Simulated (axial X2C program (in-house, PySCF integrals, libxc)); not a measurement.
Curves of CmS from open-shell CI on f8 s0

Computed with an axial X2C code built on PySCF integrals: two-component X2C with atomic mean-field Coulomb and Gaunt terms, basis Cm dyall-v3z, S dyall-av3z (cores contracted in-house). Orbitals come from Hartree–Fock averaged over the configuration Cm f8 s0; CI then distributes these electrons over the f, s shells of Cm.

Scan along the bond; masses Cm 247.070 u, S 31.972 u. Energies in cm⁻¹ from the lowest point; levels are followed by energy order within each Ω. Lowest level at 2.429 Å: 100% f8.

```csv
R (Å),(1)Ω=6,(1)Ω=0,(1)Ω=1,(1)Ω=2,(1)Ω=3,(1)Ω=5,(1)Ω=4,(2)Ω=3,(2)Ω=2
2.259,4261,1945,1996,2086,2272,4354,3239,4336,5258
2.344,1300,513,557,655,840,1567,1286,2868,3610
2.429,20,178,208,274,363,369,455,2674,3160
2.526,0,774,784,795,766,394,651,3452,3686
2.623,1023,2124,2118,2081,1974,1438,1764,4855,4989
2.733,2992,4270,4252,4180,4026,3413,3768,6988,7109
2.866,6001,7343,7316,7225,7048,6416,6775,10062,10190
```

Question: Fit the curves (1)Ω=6, (1)Ω=0, (1)Ω=1, (1)Ω=2, (1)Ω=3, (1)Ω=5, (1)Ω=4, (2)Ω=2 near their minima.

Answer: From the open-shell CI curves, Te from the lowest:

```json
{"level": "(1)Ω=6", "Te (cm⁻¹)": "0", "Re (Å)": "2.478", "ωe (cm⁻¹)": "400.2"}
{"level": "(1)Ω=0", "Te (cm⁻¹)": "319", "Re (Å)": "2.418", "ωe (cm⁻¹)": "371.2"}
{"level": "(1)Ω=1", "Te (cm⁻¹)": "351", "Re (Å)": "2.419", "ωe (cm⁻¹)": "369.4"}
{"level": "(1)Ω=2", "Te (cm⁻¹)": "421", "Re (Å)": "2.424", "ωe (cm⁻¹)": "363.1"}
{"level": "(1)Ω=3", "Te (cm⁻¹)": "508", "Re (Å)": "2.436", "ωe (cm⁻¹)": "357.2"}
{"level": "(1)Ω=5", "Te (cm⁻¹)": "375", "Re (Å)": "2.474", "ωe (cm⁻¹)": "397.7"}
{"level": "(1)Ω=4", "Te (cm⁻¹)": "547", "Re (Å)": "2.459", "ωe (cm⁻¹)": "379.3"}
{"level": "(2)Ω=2", "Te (cm⁻¹)": "3309", "Re (Å)": "2.426", "ωe (cm⁻¹)": "376.3"}
```

Without dynamic correlation distances can be off by several hundredths of an Å (long for ionic bonds, short for multiple bonds) and the wavenumbers are rough.

The 9 lowest curves are shown; the next is (2)Ω=4, from 3500 cm⁻¹.

Dynamic correlation is missing, so gaps between terms are too wide and other configurations may lie lower; the lowest level listed is that of this model, not necessarily the ground state. At most 4 roots were kept for each Ω > 0 (twice that for Ω = 0) within 2.2 eV of the lowest, so higher up levels can be missing between those listed; levels with Ω > 0 are doubly degenerate and listed once, Ω = 0 levels singly. Some active spinors are only partly of the character that their shell is named for, so the shell names and counts are nominal. States that fill the shells left empty in the average are placed too high.

Timing: 9 timed runs behind this (inputs of 2 atoms) needed 3.6 to 71 s of wall time each (median 5 s), on one thread of Arm Neoverse V2. The hosts were shared, so the times are rough.
